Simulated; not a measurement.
The numbers below are computed, except where a source is named.
All-electron atom: I51+ in 1s1.5 2p0.5 (fractional occupations, a model configuration). Level of theory: scalar-relativistic Kohn-Sham, SCAN, spin-unpolarised, spherical densities, finite nucleus; meta-GGA in the generalised Kohn-Sham scheme; Fermi nuclear charge, rms radius 4.75 fm (a radial shooting solver on a logarithmic mesh with Libxc functionals).

Normalised radial functions P(r) = r R(r), r in bohr:

```
   r/bohr * 2p (the largest magnitude, 3.2, reaches the edge; | marks zero)
 0.001046 *
 0.001257 *
 0.001511 *
 0.001816 *
   0.0022 *
 0.002645 |*
 0.003179 |*
 0.003852 |*
  0.00463 | *
 0.005566 | *
  0.00669 |  *
 0.008106 |   *
 0.009744 |     *
  0.01171 |       *
  0.01408 |          *
  0.01706 |             *
   0.0205 |                  *
  0.02465 |                       *
  0.02963 |                             *
   0.0359 |                                    *
  0.04315 |                                          *
  0.05186 |                                                *
  0.06284 |                                                     *
  0.07554 |                                                      *
   0.0908 |                                                    *
   0.1091 |                                              *
   0.1322 |                                    *
    0.159 |                          *
   0.1911 |                *
   0.2297 |        *
   0.2783 |   *
   0.3345 |*
```

2p: eigenvalue -9209.5 eV, 0 radial nodes, <r> = 0.0938 bohr, 90 % of the charge inside 0.151 bohr.

Run time: the calculation behind this needed 0.03 s on one thread (processor not recorded).
